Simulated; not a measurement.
Input (B3LYP-D3(BJ)/def2-TZVP):

Input:
```yaml
crystal:
  periodic: [false, false, false]
  atoms:
    - {symbol: V, position_ang: [0.21320329, -0.17276630, -0.38286767]}
    - {symbol: O, position_ang: [-1.11545835, -0.85674272, 0.01458442]}
    - {symbol: O, position_ang: [-0.35208695, 1.25858436, -0.53377079]}
    - {symbol: F, position_ang: [1.21587434, -0.21147241, 0.86906641]}
basis:
  gaussian:
    orbitals: def2-TZVP
hamiltonian:
  xc: b3lyp
  dispersion: d3bj
total_charge: 1
magnetization: {spin_polarized: true, initial_magnetization: 1}
relax: {f_tol: 0.002, max_steps: 150}
```

Output:

```
Functional definition: B3LYP
integrals: 0.06 GiB planned
935 factors; their error is unknown
mean field: 0.71 GiB planned
mean field evaluation 1: about -32473.2271 eV, gradient 8.3e1 eV
mean field evaluation 2: about -32052.9689 eV, gradient 3.9e2 eV
mean field evaluation 4: about -32487.6899 eV, gradient 4.2e1 eV
mean field evaluation 8: about -32492.5956 eV, gradient 1.7e-1 eV
mean field evaluation 16: about -32492.6686 eV, gradient 1.4e-3 eV
mean field -32492.66855751 eV, -1194.0835451666 hartree, gradient 2.4e-5 eV, S^2 0.811039; 0 other end points of the search recorded, 0 dependent functions left out
the calculation of the forces begins
reference -32492.66874747 eV, -1194.0835521474 hartree; 24, 23 occupied and 114, 115 virtual orbitals, 935 factors
relax step   1: F+E_penalty+E_count = -32492.77904471 eV  Δ(F+E_penalty+E_count) = +0.000e0 eV  max|allowed force component| = 3.774e0 eV/Å  Δτ_max = 0.0000 Å  (45 SCF iters, accepted)
these checks for a lower state are left out or cut short: starts, cluster_reference, orbital_swaps, neighbouring_geometries, increment
integrals: 0.06 GiB planned
935 factors; their error is unknown
mean field: 0.70 GiB planned
mean field -32493.04122525 eV, -1194.0972404537 hartree, gradient 2.0e-5 eV, S^2 0.832485; 0 other end points of the search recorded, 0 dependent functions left out
the calculation of the forces begins
reference -32493.04142189 eV, -1194.0972476798 hartree; 24, 23 occupied and 114, 115 virtual orbitals, 935 factors
relax step   2: F+E_penalty+E_count = -32493.15092213 eV  Δ(F+E_penalty+E_count) = -3.719e-1 eV  max|allowed force component| = 1.416e0 eV/Å  Δτ_max = 0.0523 Å  (49 SCF iters, accepted)
these checks for a lower state are left out or cut short: starts, cluster_reference, orbital_swaps, neighbouring_geometries, increment
integrals: 0.06 GiB planned
935 factors; their error is unknown
mean field: 0.70 GiB planned
mean field evaluation 32: about -32493.0128 eV, gradient 2.5e0 eV
mean field -32493.11980343 eV, -1194.1001281483 hartree, gradient 1.1e-5 eV, S^2 0.852188; 0 other end points of the search recorded, 0 dependent functions left out
the calculation of the forces begins
reference -32493.12000512 eV, -1194.1001355604 hartree; 24, 23 occupied and 114, 115 virtual orbitals, 935 factors
relax step   3: F+E_penalty+E_count = -32493.22882022 eV  Δ(F+E_penalty+E_count) = -7.790e-2 eV  max|allowed force component| = 1.555e-1 eV/Å  Δτ_max = 0.0426 Å  (54 SCF iters, accepted)
these checks for a lower state are left out or cut short: starts, cluster_reference, orbital_swaps, neighbouring_geometries, increment
integrals: 0.06 GiB planned
935 factors; their error is unknown
mean field: 0.70 GiB planned
mean field -32493.12333549 eV, -1194.1002579493 hartree, gradient 1.3e-5 eV, S^2 0.853979; 0 other end points of the search recorded, 0 dependent functions left out
the calculation of the forces begins
reference -32493.12353802 eV, -1194.1002653919 hartree; 24, 23 occupied and 114, 115 virtual orbitals, 935 factors
relax step   4: F+E_penalty+E_count = -32493.23210452 eV  Δ(F+E_penalty+E_count) = -3.284e-3 eV  max|allowed force component| = 1.851e-2 eV/Å  Δτ_max = 0.0199 Å  (51 SCF iters, accepted)
these checks for a lower state are left out or cut short: starts, cluster_reference, orbital_swaps, neighbouring_geometries, increment
integrals: 0.06 GiB planned
935 factors; their error is unknown
mean field: 0.70 GiB planned
mean field -32493.12337754 eV, -1194.1002594945 hartree, gradient 1.4e-5 eV, S^2 0.853922; 0 other end points of the search recorded, 0 dependent functions left out
the calculation of the forces begins
reference -32493.12358012 eV, -1194.1002669392 hartree; 24, 23 occupied and 114, 115 virtual orbitals, 935 factors
relax step   5: F+E_penalty+E_count = -32493.23213885 eV  Δ(F+E_penalty+E_count) = -3.433e-5 eV  max|allowed force component| = 4.673e-3 eV/Å  Δτ_max = 0.0014 Å  (43 SCF iters, accepted)
these checks for a lower state are left out or cut short: starts, cluster_reference, orbital_swaps, neighbouring_geometries, increment
integrals: 0.06 GiB planned
935 factors; their error is unknown
mean field: 0.70 GiB planned
mean field -32493.12336918 eV, -1194.1002591874 hartree, gradient 1.6e-5 eV, S^2 0.854200; 0 other end points of the search recorded, 0 dependent functions left out
the calculation of the forces begins
reference -32493.12357180 eV, -1194.1002666335 hartree; 24, 23 occupied and 114, 115 virtual orbitals, 935 factors
relax step   6: F+E_penalty+E_count = -32493.23213618 eV  Δ(F+E_penalty+E_count) = +2.669e-6 eV  max|allowed force component| = 2.086e-2 eV/Å  Δτ_max = 0.0012 Å  (42 SCF iters, rejected (line search))
these checks for a lower state are left out or cut short: starts, cluster_reference, orbital_swaps, neighbouring_geometries, increment
integrals: 0.06 GiB planned
935 factors; their error is unknown
mean field: 0.70 GiB planned
mean field -32493.12337906 eV, -1194.1002595503 hartree, gradient 1.4e-5 eV, S^2 0.853908; 0 other end points of the search recorded, 0 dependent functions left out
the calculation of the forces begins
reference -32493.12358164 eV, -1194.1002669951 hartree; 24, 23 occupied and 114, 115 virtual orbitals, 935 factors
relax step   7: F+E_penalty+E_count = -32493.23214336 eV  Δ(F+E_penalty+E_count) = -4.513e-6 eV  max|allowed force component| = 1.428e-3 eV/Å  Δτ_max = 0.0006 Å  (40 SCF iters, accepted)
integrals: 0.06 GiB planned
935 factors; their error is unknown
mean field: 0.70 GiB planned
mean field evaluation 64: about -32493.0478 eV, gradient 8.4e-2 eV
mean field evaluation 96: about -32492.9159 eV, gradient 2.2e0 eV
mean field -32493.12337906 eV, -1194.1002595503 hartree, gradient 1.4e-5 eV, S^2 0.853908; 3 other end points of the search recorded, 0 dependent functions left out
the calculation of the forces begins
reference -32493.12358164 eV, -1194.1002669951 hartree; 24, 23 occupied and 114, 115 virtual orbitals, 935 factors
Total energy: -32493.23234595 eV, -1194.1042640096 hartree
Atom 0 at     0.217191    -0.170109    -0.365750 Å, force     0.000974    -0.000353    -0.000032 eV/Å
Atom 1 at    -1.183732    -0.889111    -0.008153 Å, force    -0.000081     0.001428    -0.000318 eV/Å
Atom 2 at    -0.389008     1.311396    -0.578102 Å, force    -0.000975    -0.001050     0.000321 eV/Å
Atom 3 at     1.317081    -0.234573     0.919017 Å, force     0.000082    -0.000024     0.000030 eV/Å
Dipole moment:     0.229256    -0.277305    -0.750972 e Å
```

The spin state was set by rule; other spins were not relaxed.

The determinant is spin-contaminated: <S^2> is 0.85 against 0.75 for a pure state.
